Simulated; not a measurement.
Results of a calculation; reference values are marked as such.
Species: the mercury ion Hg64+. Configuration: [Ne] 3s2 3p3.5 4p0.5 (fractional occupations, a model configuration). Code: a radial shooting solver on a logarithmic mesh with Libxc functionals. Model: Dirac Kohn-Sham, PW91, spin-unpolarised, spherical densities, finite nucleus; open shells fill j = l - 1/2 first; Fermi nuclear charge, rms radius 5.4648 fm.

Radial electron density D(r) = 4 pi r^2 rho(r):

r (bohr)  D(r) (e/bohr)
0.001598          22.00
0.001802          25.88
0.002031          30.31
0.002272          34.99
0.002562          40.59
0.002888          46.81
0.00323           53.16
0.003642          60.47
0.004107          68.22
0.004593          75.72
0.005179          83.81
0.005839          91.71
0.006531          98.61
0.007364          105.1
0.008303          110.4
0.009287          113.9
0.01047           115.8
0.01181           115.6
0.01321           113.8
0.01489           110.5
0.01679           106.3
0.01878           102.5
0.02117           99.70
0.02387           99.20
0.0267            101.5
0.0301            107.0
0.03394           115.0
0.03796           123.0
0.0428            130.0
0.04826           132.5
0.05398           129.0
0.06086           118.3
0.06862           101.8
0.07676           83.98
0.08654           66.27
0.09758           53.58
0.1091            47.63
0.1231            46.29
0.1387            46.70
0.1552            45.28
0.175             39.86
0.1973            31.01
0.2207            21.86
0.2488            13.51
0.2805            7.838
0.3138            4.690
0.3538            2.726
0.3989            1.504
0.4461           0.7610
0.503            0.2994
0.5672          0.09045
0.6344          0.02254
0.7153         0.003680
0.8064        0.0004142

D(r) has 3 maxima, at r = 0.0111, 0.0479, 0.138 bohr, and minima at 0.0229, 0.121 bohr, inside which lie 2.10, 10.81 electrons.

Time and hardware: the calculation behind this needed 0.07 s on one thread of Intel Xeon Platinum 8488C. The host was shared with other jobs, which can slow a run.
